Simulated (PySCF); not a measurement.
Basis-set dependence of population analyses: `NB[O][GeH3]`

Species: BGeH6NO.
Geometry (PBE0-D3(BJ)/def2-SVP, Å), atoms numbered from 1 in this order:
```xyz
10
BGeH6NO angstrom
N      1.571   -0.500    0.265
B      1.071    0.482   -0.611
O     -0.254    0.793   -0.737
Ge    -1.658    0.103    0.122
H      1.010   -1.072    0.883
H      2.560   -0.696    0.323
H      1.861    1.094   -1.299
H     -1.738   -1.407   -0.176
H     -1.485    0.335    1.636
H     -2.878    0.850   -0.427
```

PBE0 throughout (PySCF), one geometry, spherical d and f functions. Geometry: PBE0-D3(BJ)/def2-SVP, one conformer, isolated molecule. The calculation is non-relativistic, for germanium too. Atoms taken as equivalent share a column and are averaged.

Mulliken charges (e):

| basis | functions | N1 | B2 | O3 | Ge4 | H5/H6 | H7 | H8/H9/H10 |
| --- | --- | --- | --- | --- | --- | --- | --- | --- |
| STO-3G | 39 | -0.486 | +0.263 | -0.363 | +0.513 | +0.191 | -0.075 | -0.078 |
| pcSseg-0 | 64 | -0.877 | +0.607 | -0.805 | +0.593 | +0.322 | -0.019 | -0.048 |
| 6-31G | 66 | -0.876 | +0.608 | -0.732 | +0.610 | +0.335 | -0.061 | -0.073 |
| 6-31G* | 86 | -0.829 | +0.418 | -0.516 | +0.182 | +0.352 | -0.054 | +0.032 |
| cc-pVDZ | 99 | -0.068 | +0.021 | -0.347 | +0.432 | +0.092 | -0.073 | -0.050 |
| def2-SVP | 104 | -0.171 | +0.074 | -0.399 | +0.510 | +0.127 | -0.065 | -0.067 |
| pcSseg-1 | 122 | -0.500 | +0.425 | -0.700 | +0.462 | +0.195 | -0.041 | -0.012 |
| aug-cc-pVDZ | 159 | +0.010 | -0.320 | -0.742 | -0.049 | -0.030 | +0.559 | +0.201 |
| def2-TZVP | 177 | -0.503 | +0.209 | -0.412 | +0.235 | +0.238 | -0.020 | +0.005 |
| cc-pVTZ | 217 | -0.258 | +0.089 | -0.351 | +0.465 | +0.155 | -0.043 | -0.070 |

IAO charges (e):

```json
{"basis": "STO-3G", "functions": "39", "N1": "-0.492", "B2": "+0.181", "O3": "-0.480", "Ge4": "+0.779", "H5/H6": "+0.215", "H7": "-0.023", "H8/H9/H10": "-0.131"}
{"basis": "pcSseg-0", "functions": "64", "N1": "-0.554", "B2": "+0.221", "O3": "-0.566", "Ge4": "+0.618", "H5/H6": "+0.258", "H7": "-0.018", "H8/H9/H10": "-0.073"}
{"basis": "6-31G", "functions": "66", "N1": "-0.594", "B2": "+0.244", "O3": "-0.581", "Ge4": "+0.634", "H5/H6": "+0.269", "H7": "-0.010", "H8/H9/H10": "-0.077"}
{"basis": "6-31G*", "functions": "86", "N1": "-0.592", "B2": "+0.277", "O3": "-0.603", "Ge4": "+0.663", "H5/H6": "+0.264", "H7": "-0.022", "H8/H9/H10": "-0.084"}
{"basis": "cc-pVDZ", "functions": "99", "N1": "-0.580", "B2": "+0.251", "O3": "-0.596", "Ge4": "+0.692", "H5/H6": "+0.265", "H7": "-0.018", "H8/H9/H10": "-0.093"}
{"basis": "def2-SVP", "functions": "104", "N1": "-0.571", "B2": "+0.251", "O3": "-0.596", "Ge4": "+0.704", "H5/H6": "+0.262", "H7": "-0.023", "H8/H9/H10": "-0.096"}
{"basis": "pcSseg-1", "functions": "122", "N1": "-0.588", "B2": "+0.258", "O3": "-0.608", "Ge4": "+0.703", "H5/H6": "+0.266", "H7": "-0.017", "H8/H9/H10": "-0.093"}
{"basis": "aug-cc-pVDZ", "functions": "159", "N1": "-0.612", "B2": "+0.258", "O3": "-0.607", "Ge4": "+0.696", "H5/H6": "+0.276", "H7": "-0.015", "H8/H9/H10": "-0.091"}
{"basis": "def2-TZVP", "functions": "177", "N1": "-0.613", "B2": "+0.268", "O3": "-0.616", "Ge4": "+0.715", "H5/H6": "+0.275", "H7": "-0.018", "H8/H9/H10": "-0.096"}
{"basis": "cc-pVTZ", "functions": "217", "N1": "-0.610", "B2": "+0.267", "O3": "-0.614", "Ge4": "+0.713", "H5/H6": "+0.275", "H7": "-0.018", "H8/H9/H10": "-0.096"}
```

Some averages cover members that differ in this geometry, most widely: H5/H6, Mulliken in aug-cc-pVDZ -0.076 to +0.016; H8/H9/H10, Mulliken in aug-cc-pVDZ +0.179 to +0.212; H8/H9/H10, IAO in 6-31G -0.086 to -0.058 e.

Which scheme is steadiest as the basis changes?

Largest range over the bases for any column: IAO 0.16 e, Mulliken 0.93 e. IAO charges move least and Mulliken charges most, counted in e. Without the minimal STO-3G basis the ranges are IAO 0.10, Mulliken 0.93 e.

How much do the charges still move between the two largest bases, def2-TZVP and cc-pVTZ?

At most, over all atoms: Mulliken 0.245 e, IAO 0.003 e.

What do the same runs give for the total energy, the frontier levels and the dipole moment?

```csv
basis,energy (Eh),HOMO (eV),LUMO (eV),μ (D)
STO-3G,-2209.1316,-4.28,5.67,2.49
pcSseg-0,-2232.3368,-7.72,0.61,3.09
6-31G,-2234.6779,-7.54,0.34,3.10
6-31G*,-2234.7875,-7.48,0.45,2.62
cc-pVDZ,-2235.0587,-7.58,0.57,2.57
def2-SVP,-2234.7086,-7.68,0.58,2.64
pcSseg-1,-2234.8536,-7.85,0.46,2.56
aug-cc-pVDZ,-2235.0762,-7.86,-0.29,2.34
def2-TZVP,-2235.1544,-7.86,0.31,2.37
cc-pVTZ,-2235.1881,-7.81,0.23,2.41
```

The dipole is fixed by the density alone, so its range of 0.76 D shows that the density itself changes with the basis, not only its division among atoms.

Time and hardware: 10 timed runs behind this (inputs of 10 atoms) took 2.2 to 44 s of wall time each (median 15 s), on one thread of various Arm Neoverse and Intel Xeon processors. Of these: PBE0/STO-3G NMR shielding, 2.2 s; PBE0/pcSseg-0 NMR shielding, 8.7 s; PBE0/def2-SVP NMR shielding, 14 s; PBE0/cc-pVDZ NMR shielding, 15 s; PBE0/def2-TZVP NMR shielding, 31 s; PBE0/cc-pVTZ NMR shielding, 44 s. This isn't a like-for-like benchmark. The hosts were shared with other jobs, which can slow a run.
